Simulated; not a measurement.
`[CH3][Zn][Se]C(F)(F)F` + `COB(O)O` → `C[O][Zn][CH3]` + `OB(O)[Se]C(F)(F)F`  (redistribution)

Calculated with an electronic-structure code (gas phase, PBE0-D4/def2-TZVP geometries, no zero-point term in ΔE). CCSD(T)/CBS adds triple-zeta CCSD(T) − MP2 to the extrapolated MP2 energy (def2 sets, frozen cores). Functionals use def2-TZVPP. For Se outer-core shells are correlated without core-valence functions, which leaves a few kJ/mol of doubt a bond. Scalar relativity is left out up to krypton. One conformer a species, not always the lowest.

```
                species  PBE energy (Eh)
`[CH3][Zn][Se]C(F)(F)F`      -4557.69718
              `COB(O)O`       -291.58062
        `C[O][Zn][CH3]`      -1934.04609
    `OB(O)[Se]C(F)(F)F`      -2915.17861
```

Work out ΔE.

ΔE = (-1934.04609) + (-2915.17861) − (-4557.69718) − (-291.58062) = 0.05310 Eh = +139.4 kJ/mol. CCSD(T)/CBS gives +153.3 kJ/mol.

Largest T1 diagnostic among the species: 0.015.

In def2-TZVPP, CCSD(T) changes the Hartree–Fock value by −36.7 kJ/mol (the triples alone add −5.3 kJ/mol) and MP2 by −40.8 kJ/mol. From PBE to PBE0 (25 % exact exchange), in def2-TZVPP and without D4, ΔE moves by +14.1 kJ/mol.

Wall times of runs on species here: PBE0-D4/def2-TZVP vibrational analysis (3 runs), 72 s to 3.2 min each. They ran on 2 to 4 threads of AMD EPYC 7R13 or Arm Neoverse V2 (where recorded), plus one NVIDIA H100 GPU for 2 of the runs. Some shared hosts and GPUs; development build.
